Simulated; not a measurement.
Reactions of GaH₆NO₂Si, SMILES `[NH2][GaH][O][SiH2]O`.

Calculated with an electronic-structure code (gas phase, PBE0-D4/def2-TZVP geometries, no zero-point term in ΔE). CCSD(T)/CBS is the MP2 limit (def2-TZVPP, def2-QZVPP) plus CCSD(T) − MP2 in def2-TZVPP, frozen cores. This one scheme is used for every species. Functionals use def2-TZVPP. For Ga outer-core shells are correlated without core-valence functions, which leaves a few kJ/mol of doubt a bond. Scalar relativity is left out up to krypton. One conformer a species, not always the lowest.

```
                                                                          reaction  CCSD(T)/CBS(def2) (kcal/mol)
      `[NH2][GaH][O][SiH2]O` + `BO[SiH2]F` → `[NH2][GaH][O][SiH3]` + `BO[SiH](O)F`                          -0.7
`[NH2][GaH][O][SiH2]O` + `O[Si](O)(O)S` → `O[SiH2]S[Si](O)(O)O` + `[NH2][GaH][OH]`                             ?
          `[NH2][GaH][O][SiH2]O` + `[SiH3]P` → `O[SiH2]P[SiH3]` + `[NH2][GaH][OH]`                          25.0
               `[NH2][GaH][O][SiH2]O` + `CCCS` → `C[CH2][GaH][NH2]` + `O[SiH2]OCS`                          34.4
```

(1) Fill in the missing values. (An estimate is asked.)

Largest T1 diagnostic: 0.014, for `[NH2][GaH][OH]`.

## Answers

(1) Computed: `[NH2][GaH][O][SiH2]O` + `O[Si](O)(O)S` → `O[SiH2]S[Si](O)(O)O` + `[NH2][GaH][OH]`: +13.0 kcal/mol.

Wall-clock times of runs on species here (7 to 13 atoms): PBE0-D4/def2-TZVPP single point (12 runs), 1.8 to 4.2 s each on 2 to 4 threads, plus one NVIDIA H100 GPU for one of the runs; PBE0-D4/def2-TZVP vibrational analysis (7 runs), 56 s to 3.1 min each on 2 to 4 threads. They ran on various AMD EPYC, Arm Neoverse and Intel Xeon processors (where recorded). Some hosts and some GPUs were shared with other jobs. The program was a development build.
